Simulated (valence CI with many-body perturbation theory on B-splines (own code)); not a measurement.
Fr LVI: electric-dipole lines

Method: configuration interaction combined with many-body perturbation theory (CI+MBPT): four valence electrons over a frozen Dirac-Fock core [Ar] 3d10, radial functions for each j: 11 s, 11 p, 10 d, 8 f, 5 g, 2 h, with the one-electron correlation potential Σ1, the two-electron term Σ2, the three-electron term Σ3, Breit, model QED; selected CI, second order for the rest, scaled by the run's own slope (own B-spline code, finite nucleus).

The last digits are not significant, and no measured levels were compared; by estimate large intervals hold to a few tenths of a per cent, small ones and those within an open d or f shell to about a per cent. Among the levels kept, up to 430 cm⁻¹ of a level comes from second order outside the variational space, and about a tenth of that is noise between levels of different J, which matters for small intervals.

Lines 51 to 100 of 587 in falling wavelength, among levels below 82.050 Ry, chosen from the strongest by gf and those to the six lowest levels. Wavelengths and rates use the calculated energies. Electric multipoles are in the length gauge with retardation, E1 and E2 with the static RPA response of the core. Weak lines are less certain than strong ones. Lines between different terms over intervals too small for the method are left out, as are lines whose strength nearly cancels. Where a level lies close to another of its J and parity, the split of strength between their lines is uncertain. The highest levels of a list are the least certain.

Levels are named by their leading jj configuration (3d3/2^4 stands for four electrons in 3d with j = 3/2), which in mixed levels can hold well under half, so a name can repeat and another be missing. Letters in brackets count levels of one name in rising energy.

```
λ vac (nm)                           Upper                           Lower   A (s⁻¹)  log gf  Branch %
     8.861  (4s 4p1/2 4p3/2 4d5/2) J=3 [d]          (4s^2 4p3/2 4d5/2) J=3  3.00e+10   -0.61       1.2
     8.835  (4s 4p1/2 4p3/2 4f7/2) J=4 [c]          (4s^2 4p3/2 4f7/2) J=3  1.61e+10   -0.77       1.0
     8.805  (4s 4p1/2 4p3/2 4f5/2) J=3 [e]          (4s^2 4p3/2 4f5/2) J=4  3.83e+10   -0.51       1.5
     8.767  (4s 4p1/2 4p3/2 4f7/2) J=5 [c]          (4s^2 4p3/2 4f7/2) J=5  3.03e+10   -0.42       1.9
     8.721  (4s 4p1/2 4p3/2 4d5/2) J=4 [b]          (4s^2 4p3/2 4d5/2) J=4  1.64e+10   -0.77       2.5
     8.720       (4p1/2^2 4p3/2 4d5/2) J=2  (4s 4p1/2 4p3/2 4d5/2) J=3 [b]  3.07e+10   -0.76       2.0
     8.700  (4s 4p1/2 4p3/2 4f7/2) J=4 [d]          (4s^2 4p3/2 4f7/2) J=5  3.85e+10   -0.41       1.7
     8.695  (4s 4p1/2 4p3/2 4d5/2) J=2 [d]          (4s^2 4p3/2 4d5/2) J=3  4.02e+10   -0.64       1.2
     8.666       (4p1/2^2 4p3/2 4d5/2) J=3  (4s 4p1/2 4p3/2 4d5/2) J=4 [c]  3.64e+10   -0.54       1.9
     8.574  (4s 4p1/2 4p3/2 4f7/2) J=3 [b]          (4s^2 4p3/2 4f7/2) J=4  3.33e+10   -0.59       1.4
     8.569          (4s 4p1/2^2 4p3/2) J=1          (4s^2 4p1/2 4p3/2) J=2  6.42e+10   -0.67       4.6
     8.459             (4p1/2 4p3/2^3) J=1                (4s 4p3/2^3) J=2  6.38e+10   -0.69       1.3
     8.422             (4p1/2 4p3/2^3) J=2                (4s 4p3/2^3) J=2  3.78e+10   -0.70       1.0
     8.418      (4s 4p1/2 4p3/2^2) J=2 [b]              (4s^2 4p3/2^2) J=2  3.74e+10   -0.70       1.5
     8.388       (4p1/2^2 4p3/2 4d5/2) J=2  (4s 4p1/2 4p3/2 4d5/2) J=3 [a]  4.52e+10   -0.62       3.0
     8.354  (4s 4p1/2 4p3/2 4d5/2) J=3 [c]          (4s^2 4p3/2 4d5/2) J=4  3.92e+10   -0.54       1.6
     8.286           (4p1/2^2 4p3/2^2) J=2          (4s 4p1/2 4p3/2^2) J=3  8.38e+10   -0.37       4.0
     8.262          (4s 4p1/2^2 4p3/2) J=1          (4s^2 4p1/2 4p3/2) J=1  1.80e+10   -1.26       1.3
     8.254  (4s 4p1/2 4p3/2 4d5/2) J=4 [c]          (4s^2 4p3/2 4d5/2) J=4  1.85e+10   -0.77       1.0
     8.250       (4p1/2^2 4p3/2 4d5/2) J=4      (4s 4p1/2 4p3/2 4d5/2) J=5  8.35e+10   -0.12       7.1
     8.205       (4p1/2^2 4p3/2 4d5/2) J=3  (4s 4p1/2 4p3/2 4d5/2) J=4 [b]  3.99e+10   -0.55       2.0
     8.200  (4s 4p1/2 4p3/2 4d3/2) J=2 [d]          (4s^2 4p3/2 4d3/2) J=3  4.73e+10   -0.62       0.7
     8.124       (4p1/2^2 4p3/2 4d3/2) J=3      (4s 4p1/2 4p3/2 4d3/2) J=4  9.42e+10   -0.19       5.3
     8.062       (4p1/2^2 4p3/2 4d3/2) J=2  (4s 4p1/2 4p3/2 4d3/2) J=3 [a]  6.52e+10   -0.50       6.8
     7.596       (4p1/2^2 4p3/2 4d5/2) J=4  (4s 4p1/2 4p3/2 4d5/2) J=4 [a]  3.35e+10   -0.58       2.9
     7.518       (4p1/2^2 4p3/2 4d3/2) J=1  (4s 4p1/2 4p3/2 4d3/2) J=2 [a]  5.79e+10   -0.83       4.1
     6.783          (4s 4p1/2^2 4d3/2) J=1          (4s 4p1/2^2 4p3/2) J=1  3.77e+10   -1.11      38.6
     6.607          (4s 4p1/2^2 4d3/2) J=2          (4s 4p1/2^2 4p3/2) J=1  4.16e+09   -1.87       4.3
     6.383          (4s^2 4p1/2 4d3/2) J=2          (4s^2 4p1/2 4p3/2) J=2  2.95e+10   -1.04      93.2
     6.364  (4s 4p1/2 4d3/2 4d5/2) J=4 [b]  (4s 4p1/2 4p3/2 4d5/2) J=4 [b]  3.35e+10   -0.74       5.8
     6.211          (4s^2 4p1/2 4d3/2) J=2          (4s^2 4p1/2 4p3/2) J=1  2.16e+09   -2.20       6.8
     6.203          (4s 4p1/2^2 4d5/2) J=2          (4s^2 4p1/2 4d3/2) J=2  1.92e+09   -2.26       0.3
     6.164          (4s 4p1/2^2 4d3/2) J=1          (4s 4p1/2^2 4p3/2) J=2  1.14e+10   -1.71      11.7
     6.018          (4s 4p1/2^2 4d3/2) J=2          (4s 4p1/2^2 4p3/2) J=2  4.53e+10   -0.91      46.4
     5.957      (4s 4p1/2 4d3/2 4d5/2) J=5      (4s 4p1/2 4p3/2 4d5/2) J=5  4.87e+10   -0.54      23.2
     5.546          (4s^2 4p1/2 4d3/2) J=1          (4s^2 4p1/2 4p3/2) J=1  2.29e+10   -1.50       0.4
     5.461  (4s 4p1/2 4p3/2 4f7/2) J=4 [b]  (4s 4p1/2 4p3/2 4d5/2) J=4 [b]  5.66e+10   -0.64       6.2
     5.458          (4s^2 4p3/2 4f7/2) J=2          (4s^2 4p3/2 4d5/2) J=1  8.79e+10   -0.71      16.7
     5.424  (4s 4p1/2 4p3/2 4f7/2) J=2 [a]  (4s 4p1/2 4p3/2 4d5/2) J=1 [a]  1.19e+11   -0.58      13.3
     5.395  (4s 4p1/2 4p3/2 4f7/2) J=2 [b]  (4s 4p1/2 4p3/2 4d5/2) J=1 [b]  8.77e+10   -0.72      10.8
     5.391  (4s 4p1/2 4p3/2 4f7/2) J=4 [b]  (4s 4p1/2 4p3/2 4d5/2) J=3 [b]  4.27e+10   -0.78       4.7
     5.367          (4s 4p1/2^2 4f7/2) J=3          (4s 4p1/2^2 4d5/2) J=2  2.70e+11   -0.09      73.7
     5.323  (4s 4p1/2 4p3/2 4f7/2) J=3 [a]  (4s 4p1/2 4p3/2 4d5/2) J=2 [b]  1.33e+11   -0.40      18.0
     5.310  (4s 4p1/2 4p3/2 4f7/2) J=3 [b]  (4s 4p1/2 4p3/2 4d5/2) J=3 [c]  5.20e+10   -0.81       2.1
     5.296          (4s^2 4p1/2 4f7/2) J=4          (4s^2 4p1/2 4d5/2) J=3  2.68e+11    0.01      99.9
     5.293  (4s 4p1/2 4p3/2 4f5/2) J=3 [b]  (4s 4p1/2 4p3/2 4d5/2) J=2 [a]  8.55e+10   -0.60       6.1
     5.282  (4s 4p1/2 4p3/2 4f7/2) J=4 [c]  (4s 4p1/2 4p3/2 4d5/2) J=4 [c]  6.95e+10   -0.58       4.4
     5.276          (4s^2 4p1/2 4f7/2) J=3          (4s^2 4p1/2 4d5/2) J=2  3.23e+11   -0.02      89.2
     5.265  (4s 4p1/2 4p3/2 4f5/2) J=3 [c]  (4s 4p1/2 4p3/2 4d5/2) J=2 [a]  1.12e+11   -0.49       6.4
     5.263  (4s 4p1/2 4p3/2 4f7/2) J=4 [b]  (4s 4p1/2 4p3/2 4d5/2) J=3 [a]  5.87e+10   -0.66       6.4
```

Question: How does gf follow from A for the line at 6.607 nm?

Answer: gf = 1.4992 × (2J+1)_upper × A / σ², with σ = 1513524 cm⁻¹ and 2J+1 = 5: gf = 0.0136.

The calculation behind this took 2.5 min of wall time on one thread of Arm Neoverse V1. The host was shared, so the time is rough.
